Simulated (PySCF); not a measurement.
# Vertical excitation energies

Species: C₄H₇ClOSi.
Structure used (GFN2-xTB), in Å, numbered top down from 1:
```xyz
14
C4H7ClOSi angstrom
C     -1.7555   -0.1338    1.0147
Si    -0.7725    1.0208   -0.1282
C      0.3171    0.0167   -1.3200
C      1.4377   -0.5831   -0.9231
Cl     2.4735   -1.4969   -1.9827
C      1.8770   -0.4980    0.4628
O      1.2359    0.0788    1.3079
H     -1.1220   -0.6104    1.7539
H     -2.5154    0.4321    1.5437
H     -2.2595   -0.9113    0.4469
H     -1.7414    1.6397   -1.0582
H     -0.0301    2.0984    0.5177
H      0.0211   -0.0615   -2.3548
H      2.8335   -0.9919    0.6974
```

Level of theory: TDDFT CAM-B3LYP/def2-SVPD, vertical, gas phase, core orbitals frozen in the response in PySCF 2.14.0, density-fitted response routines.

Problem. Predict the UV-vis stick spectrum at this level.

Solution. 

```json
{"state": "S1", "E (eV)": "3.80", "ν̃ (cm⁻¹)": "30650", "f": "0.0000", "main configurations (H = HOMO, L = LUMO)": "H-1→L (85%)"}
{"state": "S2", "E (eV)": "4.88", "ν̃ (cm⁻¹)": "39380", "f": "0.134", "main configurations (H = HOMO, L = LUMO)": "H→L (97%)"}
{"state": "S3", "E (eV)": "5.47", "ν̃ (cm⁻¹)": "44080", "f": "0.0035", "main configurations (H = HOMO, L = LUMO)": "H-2→L (84%)"}
{"state": "S4", "E (eV)": "6.07", "ν̃ (cm⁻¹)": "48920", "f": "0.0091", "main configurations (H = HOMO, L = LUMO)": "H-3→L (70%), H-4→L (11%), H-1→L (10%)"}
{"state": "S5", "E (eV)": "6.32", "ν̃ (cm⁻¹)": "50980", "f": "0.0075", "main configurations (H = HOMO, L = LUMO)": "H-4→L (48%), H-5→L (43%)"}
{"state": "S6", "E (eV)": "6.47", "ν̃ (cm⁻¹)": "52160", "f": "0.020", "main configurations (H = HOMO, L = LUMO)": "H-5→L (42%), H-4→L (36%), H-2→L (9%)"}
{"state": "S7", "E (eV)": "6.88", "ν̃ (cm⁻¹)": "55500", "f": "0.0001", "main configurations (H = HOMO, L = LUMO)": "H→L+1 (55%), H→L+3 (13%), H→L+2 (10%)"}
{"state": "S8", "E (eV)": "7.31", "ν̃ (cm⁻¹)": "58950", "f": "0.062", "main configurations (H = HOMO, L = LUMO)": "H-6→L (89%)"}
```

Triplets, Tamm–Dancoff:

```
state  E (eV)  λ (nm)  main configurations (H = HOMO, L = LUMO)
   T1    3.07   403.4                                 H→L (86%)
   T2    3.31   374.3                   H-1→L (80%), H-3→L (8%)
   T3    5.07   244.6                  H-2→L (76%), H-5→L (12%)
```

The lowest singlet lies at 3.80 eV (326 nm, ultraviolet) and is dark (f under 0.0005); its leading configuration is HOMO-1→LUMO (85%). The most intense listed level is S2 at 4.88 eV (254 nm, f = 0.134), 1.08 eV above S1. Löwdin shares by element: HOMO carbon 46% or more, chlorine 30%, oxygen 6% (atoms not listed hold the other 17%); LUMO carbon 62% or more, oxygen 20% (atoms not listed hold the other 18%). The oscillator strengths of these states sum to 0.237; summed over the whole spectrum of an exact calculation they would give the number of electrons, 70 (Thomas–Reiche–Kuhn). The listed states span 3.51 eV, and the widest gap between neighbours is 1.08 eV (S1 to S2). Orbital energies (eV): HOMO-3 -10.73, HOMO-2 -10.60, HOMO-1 -9.61, HOMO -9.30, LUMO -1.56, LUMO+1 1.12, LUMO+2 1.37. Singlets were solved by full linear response, triplets in the Tamm–Dancoff approximation.

One conformer stands for the species.

Time and hardware: the TDDFT CAM-B3LYP/def2-SVPD run behind this (14 atoms in its input) took 84 s on one thread of Arm Neoverse N1, with a peak memory of 0.95 GiB. The host was shared, so the time is rough.
